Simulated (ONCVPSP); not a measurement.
Logarithmic derivatives: In (Z = 49), ONCV

ONCVPSP 4.0.1 input, shortened (lines: element, Z, core and valence counts, functional; n l f; lmax; l rc ep ncon nbas qcut; lloc lpopt rc5 dvloc0; l nproj debl; icmod fcfact rcfact), LDA (Perdew-Wang 92), scalar-relativistic:

```
  In 49.00    6    3  -001012      upf
    1    0    2.00
    2    0    2.00
    2    1    6.00
    3    0    2.00
    3    1    6.00
    3    2   10.00
    4    0    2.00
    4    1    6.00
    4    2   10.00
    2
    0    0.85    0.00    4    7    6.30
    1    1.30    0.00    5    9    8.40
    2    1.15    0.00    4    7    7.50
    4    5    0.55    0.00
    0    3    3.00
    1    2    3.50
    2    1    2.10
    4    0.45    0.00
```

In the s channel the program set the typed energies aside and used -5.485, 0.250, 3.250 Ha. In the p channel the program set the typed energies aside and used -3.963, 0.250 Ha.

The phase is arctan(r·R′/R) of the radial function R(r), unwrapped; energies in Ha, scanned from -7 to 5 Ha. A pole is an energy at which the radial function vanishes at the test radius. The pseudo phase is shifted by a multiple of π to meet the all-electron one at the reference energy, and phase errors are pseudo minus all-electron; the curves can meet again beyond the range given. Levels narrower than the energy grid can be missing from the lists of poles.

**Question.** For each channel, where are the poles, and over which energies does the pseudopotential scatter like the atom?

**Answer.**

| channel | radius (bohr) | reference energy (Ha) | poles, all-electron | poles, pseudo | unbroken range about the reference energy with phases within 0.05 rad | phase error 1 Ha above the reference energy (rad) |
| --- | --- | --- | --- | --- | --- | --- |
| s | 0.87 | -5.49 | 3.98 | 3.98 | the whole range | -0.000 |
| p | 1.32 | -3.96 | -2.75 | -2.75 | the whole range | -0.000 |
| d | 1.17 | -1.77 | 1.49 | 1.41 | below 4.6 | -0.001 |

Note: ghosts flagged at negative energy: s at -1295.2 eV; GHOST(+) flagged for s at 13.7 eV, p at 214.0 eV. A true bound ghost makes a file unfit for plane-wave use.

Phases in the d channel:

| E (Ha) | all-electron | pseudo |
| --- | --- | --- |
| -6.96 | 1.150 | 1.147 |
| -6.32 | 1.095 | 1.092 |
| -5.68 | 1.019 | 1.015 |
| -5.04 | 0.905 | 0.900 |
| -4.40 | 0.719 | 0.713 |
| -3.76 | 0.397 | 0.390 |
| -3.12 | -0.121 | -0.126 |
| -2.48 | -0.664 | -0.666 |
| -1.84 | -1.022 | -1.022 |
| -1.20 | -1.228 | -1.229 |
| -0.56 | -1.356 | -1.358 |
| 0.08 | -1.444 | -1.446 |
| 0.72 | -1.509 | -1.512 |
| 1.36 | -1.561 | -1.567 |
| 2.00 | -1.606 | -1.615 |
| 2.64 | -1.648 | -1.661 |
| 3.28 | -1.690 | -1.709 |
| 3.92 | -1.734 | -1.764 |
| 4.56 | -1.784 | -1.832 |

Timing: the ONCVPSP run behind this took 5.6 s of wall time on one thread (processor not recorded).
